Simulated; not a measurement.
All-electron atom: Pu I in [Rn] 5f(up 5.5, down 0.5) 7s2 (fractional occupations, a model configuration). All-electron calculation, scalar-relativistic Kohn-Sham, PBE, spin-polarised, spherical densities, finite nucleus; Fermi nuclear charge, rms radius 5.8948 fm. Program: a radial shooting solver on a logarithmic mesh with Libxc functionals.

Unscreened Slater integrals over Kohn-Sham orbitals (cm^-1). They are taken over the spin-up orbitals.

F0(5f,5f): 144490
F2(5f,5f): 69735
F4(5f,5f): 44866
F6(5f,5f): 32704
F0(5f,7s): 61569
G3(5f,7s): 4125.4
F0(5f,6p): 122370
F2(5f,6p): 55591
G2(5f,6p): 39831
G4(5f,6p): 28714
F0(7s,7s): 48622
F0(7s,6p): 60391
G1(7s,6p): 5499.3
F0(6p,6p): 111880
F2(6p,6p): 60941

Derived for the open shells (J is the average intra-shell exchange parameter used in DFT+U). 5f: F4/F2 = 0.643, F6/F2 = 0.469, J = (286 F2 + 195 F4 + 250 F6)/6435 = 5729 cm^-1.

The run behind this took 0.55 s of wall time on one thread (processor not recorded).
